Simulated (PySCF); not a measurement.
B3LYP has the VWN-RPA correlation part, as in Gaussian. 

The numbers are results of PySCF 2.14.0 with B3LYP-D3(BJ)/def2-TZVP, not measurements.

```python
import json, numpy as np
from pyscf import gto, dft
from fastk import lowrank_exchange
atoms = """
O      1.913203     0.366619    -0.402106
Si     0.593836    -0.538313    -0.018930
Si    -1.518421     0.124118    -0.160534
H      1.851778     1.318302    -0.272880
H      1.012906    -1.925289    -0.328969
H     -1.606077     1.481649     0.454695
H     -2.247223    -0.827085     0.728725
"""
def scf(charge, spin, dm0=None):
    mol = gto.M(atom=atoms, basis='def2-tzvp', ecp={}, charge=charge, spin=spin, verbose=4, max_memory=3780)
    mf = dft.KS(mol, xc='b3lyp').density_fit(auxbasis="def2-universal-jkfit")
    mf.disp = 'd3bj'
    mf.grids.level = 3
    mf.conv_tol = 1e-8
    mf.max_cycle = 60
    mf.kernel(dm0)
    if not mf.converged:
        mf = mf.newton().run(mf.mo_coeff, mf.mo_occ).undo_soscf()
    return mf
mf = scf(0, 0)
lowrank_exchange(mf)  # same exchange matrices as the stock routine, built faster for response steps
e, occ = np.ravel(mf.mo_energy), np.ravel(mf.mo_occ)
ev = 27.211386245988
occupied, empty = np.sort(e[occ > 0]) * ev, np.sort(e[occ == 0]) * ev
print("highest occupied levels (eV):", np.round(occupied[-6:], 3))
print("lowest empty levels (eV):", np.round(empty[:6], 3))
res = dict(converged=bool(mf.converged), energy=mf.e_tot, dispersion=float(mf.get_dispersion()) if mf.do_disp() else 0.0, nlc=bool(mf.do_nlc()), nao=mf.mol.nao, cycles=mf.cycles,
           occupied=occupied[-8:].tolist(), empty=empty[:8].tolist(), dipole=mf.dip_moment().tolist(), s2=float(mf.spin_square()[0]),
           mulliken=mf.mulliken_pop(verbose=3)[1].tolist(), meta_lowdin=mf.mulliken_meta(verbose=3)[1].tolist())
mf.grids = dft.gen_grid.Grids(mf.mol).set(level=1).build()  # coarser grid for the response steps
for singlet, n in ((True, 6), (False, 3)):
    td = mf.TDA(); td.singlet = singlet; td.nstates = n; td.conv_tol = 1e-4; td.kernel(); td.analyze(verbose=3)
    res["singlets" if singlet else "triplets"] = dict(e=(td.e * ev).tolist(), converged=np.ravel(td.converged).tolist(), f=td.oscillator_strength().tolist() if singlet else None)
dm = mf.make_rdm1()
res["vertical"] = []
for charge, spin in [(1, 1)]:
    ion = scf(charge, spin, np.array([dm / 2, dm / 2]) if dm.ndim == 2 else dm.sum(0))
    res["vertical"].append(dict(charge=charge, spin=spin, energy=ion.e_tot, converged=bool(ion.converged), s2=float(ion.spin_square()[0]), homo=float(np.ravel(ion.mo_energy)[np.ravel(ion.mo_occ) > 0].max() * ev)))
json.dump(res, open("result.json", "w"))
```

Output (fastk is a local helper that only speeds up exchange builds; the second block of atomic charges is the meta-Löwdin one):

```
nuclear repulsion = 136.568900300856
number of shells = 53
number of NR pGTOs = 204
number of NR cGTOs = 129
basis = def2-tzvp
ecp = {}

******** <class 'pyscf.df.df_jk.DFRKS'> ********
method = DFRKS
initial guess = minao
damping factor = 0
level_shift factor = 0
DIIS = <class 'pyscf.scf.diis.CDIIS'>
diis_start_cycle = 1
diis_space = 8
diis_damp = 0
SCF conv_tol = 1e-08
SCF conv_tol_grad = None
SCF max_cycles = 60
direct_scf = False
XC library pyscf.dft.libxc version 7.1.2
    S. Lehtola, C. Steigemann, M. J. T. Oliveira, and M. A. L. Marques,  SoftwareX 7, 1–5 (2018)
XC functionals = b3lyp
    P. J. Stephens, F. J. Devlin, C. F. Chabalowski, and M. J. Frisch,  J. Phys. Chem. 98, 11623 (1994)
radial grids:
    Treutler-Ahlrichs [JCP 102, 346 (1995); DOI:10.1063/1.469408] (M4) radial grids

becke partition: Becke, JCP 88, 2547 (1988); DOI:10.1063/1.454033
grids dens level: 3
symmetrized grids: False
small_rho_cutoff = 0
Initial guess from minao.
tot grids = 91680
******** <class 'pyscf.df.df.DF'> ********
auxbasis = def2-universal-jkfit
Calc dispersion correction with DFTD3.
Parameters: xc=b3lyp, version=d3bj, atm=False
init E= -656.727965553559
  HOMO = -0.217862574983116  LUMO = -0.108527800101427  gap/eV = 2.97515
cycle= 1 E= -656.595949878708  delta_E= 0.132  |g|= 0.763  |ddm|= 1.94
  HOMO = -0.186766821554229  LUMO = -0.0716028069404452  gap/eV = 3.13377
cycle= 2 E= -656.241678123386  delta_E= 0.354  |g|= 1.53  |ddm|= 1.18
  HOMO = -0.204807302278297  LUMO = -0.0801561288379999  gap/eV = 3.39193
cycle= 3 E= -656.690140349589  delta_E= -0.448  |g|= 0.146  |ddm|= 0.935
  HOMO = -0.220625035124428  LUMO = -0.0821267912816262  gap/eV = 3.76873
cycle= 4 E= -656.691644316809  delta_E= -0.0015  |g|= 0.124  |ddm|= 0.333
  HOMO = -0.216847441975062  LUMO = -0.0848739986540701  gap/eV = 3.59118
cycle= 5 E= -656.698563002451  delta_E= -0.00692  |g|= 0.018  |ddm|= 0.176
  HOMO = -0.215195017560987  LUMO = -0.083020294110939  gap/eV = 3.59666
cycle= 6 E= -656.698671715533  delta_E= -0.000109  |g|= 0.00481  |ddm|= 0.0235
  HOMO = -0.215540331974324  LUMO = -0.0832961340878594  gap/eV = 3.59855
cycle= 7 E= -656.698680318612  delta_E= -8.6e-06  |g|= 0.000743  |ddm|= 0.00622
  HOMO = -0.215482203887376  LUMO = -0.0832203747525825  gap/eV = 3.59903
cycle= 8 E= -656.698680482093  delta_E= -1.63e-07  |g|= 0.00017  |ddm|= 0.000856
  HOMO = -0.215495214105857  LUMO = -0.0832263320329633  gap/eV = 3.59922
cycle= 9 E= -656.698680492287  delta_E= -1.02e-08  |g|= 5.28e-05  |ddm|= 0.000207
  HOMO = -0.215495502058431  LUMO = -0.0832260772322424  gap/eV = 3.59923
cycle= 10 E= -656.698680493216  delta_E= -9.28e-10  |g|= 8.54e-06  |ddm|= 5.1e-05
  HOMO = -0.215495819500902  LUMO = -0.083226147877362  gap/eV = 3.59924
Extra cycle  E= -656.698680493194  delta_E= 2.18e-11  |g|= 1.37e-05  |ddm|= 1.48e-05
converged SCF energy = -656.698680493194
highest occupied levels (eV): [-11.975 -11.215 -10.452  -9.436  -8.501  -5.864]
lowest empty levels (eV): [-2.265 -0.812  0.447  0.862  1.475  2.072]
Calc dispersion correction with DFTD3.
Parameters: xc=b3lyp, version=d3bj, atm=False
Dipole moment(X, Y, Z, Debye):  0.96086,  0.85964,  0.35336
 ** Mulliken atomic charges  **
charge of    0O =     -0.48242
charge of    1Si =      0.36567
charge of    2Si =     -0.10935
charge of    3H =      0.32728
charge of    4H =     -0.02556
charge of    5H =     -0.04218
charge of    6H =     -0.03343
 ** Mulliken atomic charges  **
charge of    0O =     -0.70825
charge of    1Si =      0.64619
charge of    2Si =     -0.08898
charge of    3H =      0.35916
charge of    4H =     -0.08076
charge of    5H =     -0.06812
charge of    6H =     -0.05924
tot grids = 27896

******** <class 'pyscf.tdscf.rks.TDA'> for <class 'pyscf.df.df_jk.DFRKS'> ********
nstates = 6 singlet
deg_eia_thresh = 1.000e-03
wfnsym = None
conv_tol = 0.0001
eigh lindep = 1e-12
eigh level_shift = 0
eigh max_cycle = 100

Excitation energies (eV)
[3.98776246 4.30612074 5.12954193 5.33232751 5.74539108 6.18914292]

** Singlet excitation energies and oscillator strengths **
Excited State   1:      3.98776 eV    310.91 nm  f=0.0168
Excited State   2:      4.30612 eV    287.93 nm  f=0.4446
Excited State   3:      5.12954 eV    241.71 nm  f=0.0075
Excited State   4:      5.33233 eV    232.51 nm  f=0.0130
Excited State   5:      5.74539 eV    215.80 nm  f=0.0220
Excited State   6:      6.18914 eV    200.33 nm  f=0.0006

******** <class 'pyscf.tdscf.rks.TDA'> for <class 'pyscf.df.df_jk.DFRKS'> ********
nstates = 3 triplet
deg_eia_thresh = 1.000e-03
wfnsym = None
conv_tol = 0.0001
eigh lindep = 1e-12
eigh level_shift = 0
eigh max_cycle = 100

Excitation energies (eV)
[1.65877394 3.58611278 4.56532072]

** Triplet excitation energies and oscillator strengths **
Excited State   1:      1.65877 eV    747.44 nm  f=0.0000
Excited State   2:      3.58611 eV    345.73 nm  f=0.0000
Excited State   3:      4.56532 eV    271.58 nm  f=0.0000

nuclear repulsion = 136.568900300856
number of shells = 53
number of NR pGTOs = 204
number of NR cGTOs = 129
basis = def2-tzvp
ecp = {}

******** <class 'pyscf.df.df_jk.DFUKS'> ********
method = DFUKS
initial guess = minao
damping factor = 0
level_shift factor = 0
DIIS = <class 'pyscf.scf.diis.CDIIS'>
diis_start_cycle = 1
diis_space = 8
diis_damp = 0
SCF conv_tol = 1e-08
SCF conv_tol_grad = None
SCF max_cycles = 60
direct_scf = False
number electrons alpha = 20  beta = 19
XC library pyscf.dft.libxc version 7.1.2
    S. Lehtola, C. Steigemann, M. J. T. Oliveira, and M. A. L. Marques,  SoftwareX 7, 1–5 (2018)
XC functionals = b3lyp
    P. J. Stephens, F. J. Devlin, C. F. Chabalowski, and M. J. Frisch,  J. Phys. Chem. 98, 11623 (1994)
radial grids:
    Treutler-Ahlrichs [JCP 102, 346 (1995); DOI:10.1063/1.469408] (M4) radial grids

becke partition: Becke, JCP 88, 2547 (1988); DOI:10.1063/1.454033
grids dens level: 3
symmetrized grids: False
small_rho_cutoff = 0
tot grids = 91680
******** <class 'pyscf.df.df.DF'> ********
auxbasis = def2-universal-jkfit
Calc dispersion correction with DFTD3.
Parameters: xc=b3lyp, version=d3bj, atm=False
init E= -656.698680493194
  alpha nocc = 20  HOMO = -0.215495054730681  LUMO = -0.0832259780058764
  beta  nocc = 19  HOMO = -0.312407740905186  LUMO = -0.215495054730695

WARN: HOMO -0.215495054730681 >= LUMO -0.215495054730695

cycle= 1 E= -656.377844845333  delta_E= 0.321  |g|= 0.155  |ddm|= 0.58
  alpha nocc = 20  HOMO = -0.513858836951772  LUMO = -0.313343358238527
  beta  nocc = 19  HOMO = -0.560180957716872  LUMO = -0.428241333040589
  HOMO = -0.513858836952  LUMO = -0.428241333041  gap/eV = 2.32977
cycle= 2 E= -656.389437862556  delta_E= -0.0116  |g|= 0.145  |ddm|= 0.469
  alpha nocc = 20  HOMO = -0.473599814483634  LUMO = -0.2858540801831
  beta  nocc = 19  HOMO = -0.536501080074885  LUMO = -0.383534850687241
  HOMO = -0.473599814484  LUMO = -0.383534850687  gap/eV = 2.45079
cycle= 3 E= -656.402783262867  delta_E= -0.0133  |g|= 0.0536  |ddm|= 0.182
  alpha nocc = 20  HOMO = -0.47056589481582  LUMO = -0.280858750949941
  beta  nocc = 19  HOMO = -0.5304860613448  LUMO = -0.378087115494878
  HOMO = -0.470565894816  LUMO = -0.378087115495  gap/eV = 2.51648
cycle= 4 E= -656.403645659516  delta_E= -0.000862  |g|= 0.0225  |ddm|= 0.0354
  alpha nocc = 20  HOMO = -0.46938198529854  LUMO = -0.278218232003393
  beta  nocc = 19  HOMO = -0.529235322124575  LUMO = -0.374561811677708
  HOMO = -0.469381985299  LUMO = -0.374561811678  gap/eV = 2.58019
cycle= 5 E= -656.40385458788  delta_E= -0.000209  |g|= 0.00478  |ddm|= 0.0157
  alpha nocc = 20  HOMO = -0.469642744588683  LUMO = -0.278258557807926
  beta  nocc = 19  HOMO = -0.529527197588827  LUMO = -0.374039672881025
  HOMO = -0.469642744589  LUMO = -0.374039672881  gap/eV = 2.60149
cycle= 6 E= -656.403869715949  delta_E= -1.51e-05  |g|= 0.00191  |ddm|= 0.00654
  alpha nocc = 20  HOMO = -0.469919269468647  LUMO = -0.27818785476822
  beta  nocc = 19  HOMO = -0.529514766372955  LUMO = -0.373905160645677
  HOMO = -0.469919269469  LUMO = -0.373905160646  gap/eV = 2.61268
cycle= 7 E= -656.403873138485  delta_E= -3.42e-06  |g|= 0.000645  |ddm|= 0.0035
  alpha nocc = 20  HOMO = -0.469927712434284  LUMO = -0.278213251579004
  beta  nocc = 19  HOMO = -0.529603849097657  LUMO = -0.373858006851478
  HOMO = -0.469927712434  LUMO = -0.373858006851  gap/eV = 2.61419
cycle= 8 E= -656.403873532579  delta_E= -3.94e-07  |g|= 0.000155  |ddm|= 0.00113
  alpha nocc = 20  HOMO = -0.469934005804845  LUMO = -0.278217760059692
  beta  nocc = 19  HOMO = -0.52959802434064  LUMO = -0.373855728948513
  HOMO = -0.469934005805  LUMO = -0.373855728949  gap/eV = 2.61442
cycle= 9 E= -656.40387355772  delta_E= -2.51e-08  |g|= 3.89e-05  |ddm|= 0.000241
  alpha nocc = 20  HOMO = -0.469932944568413  LUMO = -0.278218819903863
  beta  nocc = 19  HOMO = -0.529596817030695  LUMO = -0.373854708027807
  HOMO = -0.469932944568  LUMO = -0.373854708028  gap/eV = 2.61442
cycle= 10 E= -656.403873559593  delta_E= -1.87e-09  |g|= 1.04e-05  |ddm|= 7.35e-05
  alpha nocc = 20  HOMO = -0.469932434809749  LUMO = -0.278220616920065
  beta  nocc = 19  HOMO = -0.529598491774924  LUMO = -0.373856001292594
  HOMO = -0.46993243481  LUMO = -0.373856001293  gap/eV = 2.61437
Extra cycle  E= -656.403873559708  delta_E= -1.16e-10  |g|= 8.48e-06  |ddm|= 2.44e-05
converged SCF energy = -656.403873559708  <S^2> = 0.75511114  2S+1 = 2.0051046
```

Cost: around 100 core-seconds (rough).
